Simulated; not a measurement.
Ac57+, configuration [Ar] 3d10 4s2 4p2 (the NIST ground configuration). All-electron calculation, Dirac Kohn-Sham, exchange-only PBE, spin-unpolarised, spherical densities, finite nucleus; open shells fill j = l - 1/2 first; Fermi nuclear charge, rms radius 5.6697 fm. Program: a radial shooting solver on a logarithmic mesh with Libxc functionals.

Spin-orbit splittings of the eigenvalues, e(l+1/2) - e(l-1/2), with zeta = 2 splitting/(2l+1) and mean radii in bohr:

| shell | occ. | splitting (eV) | zeta (eV) | <r> j=l-1/2 | <r> j=l+1/2 |
|---|---|---|---|---|---|
| 2p | 6 | 3262 | 2175 | 0.04823 | 0.05800 |
| 3p | 6 | 775.7 | 517.1 | 0.1428 | 0.1593 |
| 3d | 10 | 162.8 | 65.11 | 0.1372 | 0.1421 |
| 4p | 2 | 267.5 | 178.3 | 0.2962 | 0.3195 |

Time and hardware: the run behind this needed 0.08 s of wall time on one thread (processor not recorded).
